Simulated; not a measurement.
`[SiH3][SiH2]CS` + `[SiH3]CS` → `[SiH3]CSCS` + disilane  (substitution at a C–Si bond)

Calculated with an electronic-structure code (gas phase, PBE0-D4/def2-TZVP geometries, no zero-point term in ΔE). CBS: MP2 limit from def2 TZ/QZ plus the TZ coupled-cluster correction, frozen cores. One conformer a species, not always the lowest.

| species | HF/def2-TZVPP energy (Eh) |
| --- | --- |
| `[SiH3][SiH2]CS` | -1017.96272 |
| `[SiH3]CS` | -727.85714 |
| `[SiH3]CSCS` | -1164.43870 |
| `[SiH3][SiH3]` | -581.36542 |

Problem. Work out ΔE.

Solution. ΔE = (-1164.43870) + (-581.36542) − (-1017.96272) − (-727.85714) = 0.01574 Eh = +41.3 kJ/mol. CCSD(T)/CBS gives +38.1 kJ/mol.

Largest T1 diagnostic among the species: 0.013.

Wall-clock times of runs on species here: PBE0-D4/def2-TZVP vibrational analysis (3 runs), 20 s to 2.2 min each. They ran on 2 to 4 threads of Arm Neoverse V1 (where recorded). Some shared hosts; development build.
